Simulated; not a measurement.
Reactions of `CC[N](C)[GaH][Cl]`.

Calculated with an electronic-structure code (gas phase, PBE0-D4/def2-TZVP geometries, no zero-point term in ΔE). CCSD(T)/CBS is the MP2 limit (def2-TZVPP, def2-QZVPP) plus CCSD(T) − MP2 in def2-TZVPP, frozen cores. This one scheme is used for every species, atoms too. Open shells (•) are unrestricted, without spin–orbit coupling. Spin–orbit coupling would lower the free atoms: a little for C, Cl; clearly for Ga. Bonds to Ga, Se are less sure, by a few kJ/mol each and by 10 to 20 or more in all where they break to atoms, as the def2 sets lack core-valence functions. Scalar relativity is left out up to krypton. One conformer a species, not always the lowest.

Problem. Order these by ΔE at CCSD(T)/CBS, lowest first. (Best estimate.)
A. `CC[N](C)[GaH][Cl]` + `C[SeH]` → `C[Se][GaH][Cl]` + `CCNC`
B. `CC[N](C)[GaH][Cl]` + H–F → `[F][GaH][Cl]` + `CCNC`
C. `CC[N](C)[GaH][Cl]` + CH₄ → `CC[N](C)[GaH][CH3]` + HCl
D. `CC[N](C)[GaH][Cl]` + CH₃SH → `C[S][GaH][Cl]` + `CCNC`
E. `CC[N](C)[GaH][Cl]` + `NCN` → `NC[NH][GaH][Cl]` + `CCNC`
F. `CC[N](C)[GaH][Cl]` + H₂ → `[Cl][GaH2]` + `CCNC`
G. `CC[N](C)[GaH][Cl]` → 3 C• + Cl• + Ga• + 9 H• + N•

Solution. A (-57.1 kJ/mol), D (-40.8 kJ/mol), B (-27.1 kJ/mol), E (-1.8 kJ/mol), F (+39.7 kJ/mol), C (+140.5 kJ/mol), G (+5400.1 kJ/mol).

Largest T1 diagnostic: 0.013, for Ga•.

Wall times of runs on species here: PBE0-D4/def2-TZVP vibrational analysis (12 runs), 0.15 s to 2.1 min each. They ran on 2 to 4 threads of various AMD EPYC, Arm Neoverse and Intel Xeon processors (where recorded), plus one NVIDIA H100 GPU for one of the runs. Some shared hosts and GPUs; development build.
